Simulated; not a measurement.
Reaction: C2H4Cl2 (SMILES ClCCCl) → C2H4Cl2 (1,1-dichloroethane, SMILES ClC(Cl)C)
Each species at its own B3LYP-D3(BJ)/def2-TZVP minimum, one conformer.

Total energies in hartree. Radicals and triplets start from unrestricted determinants; spin-orbit coupling is neglected. Correlated methods leave the cores frozen. No relativity.

```tsv
species	HF/cc-pV(T+d)Z	CCSD(T)/cc-pV(T+d)Z	HF/cc-pV(Q+d)Z	CCSD(T)/cc-pV(Q+d)Z	CCSD(T)/cc-pV(D+d)Z	CCSDT(Q)/cc-pV(D+d)Z
1: C2H4Cl2 (SMILES ClCCCl)	-997.13711	-997.94630	-997.14940	-998.01734	-997.71164	-997.71381
2: C2H4Cl2 (1,1-dichloroethane, SMILES CC(Cl)Cl)	-997.13225	-997.94522	-997.14459	-998.01635	-997.71115	-997.71329
```

Problem. Work out the isomerisation energy (enthalpy at 298 K, B3LYP-D3(BJ) rigid-rotor harmonic-oscillator terms) in kcal/mol: take Hartree-Fock from cc-pV(Q+d)Z, extrapolate the CCSD(T) correlation energy as X^-3 (X = 3, 4), and add CCSDT(Q) - CCSD(T) in cc-pV(D+d)Z. The further terms named in the bracket sum to -0.00085 hartree. 1 hartree = 627.51 kcal/mol.

Solution. 
Species 1: correlation (64·(-0.86794) - 27·(-0.80919))/37 = -0.91081; step -0.00217; E1 = -997.14940 + (-0.91081) + (-0.00217) = -998.06238
Species 2: correlation (64·(-0.87176) - 27·(-0.81297))/37 = -0.91466; step -0.00214; E2 = -997.14459 + (-0.91466) + (-0.00214) = -998.06139
-1·E1 +1·E2 -0.00085 = 0.00014 hartree = 0.1 kcal/mol. From measured enthalpies of formation at 298 K: 0.6 kcal/mol (Active Thermochemical Tables 1.112 (ions: stationary electron), as tabulated in the package chemicals). The calculations leave out spin-orbit terms. The composite differs from it by -0.6 kcal/mol; core, relativistic and spin-orbit terms are not in it.
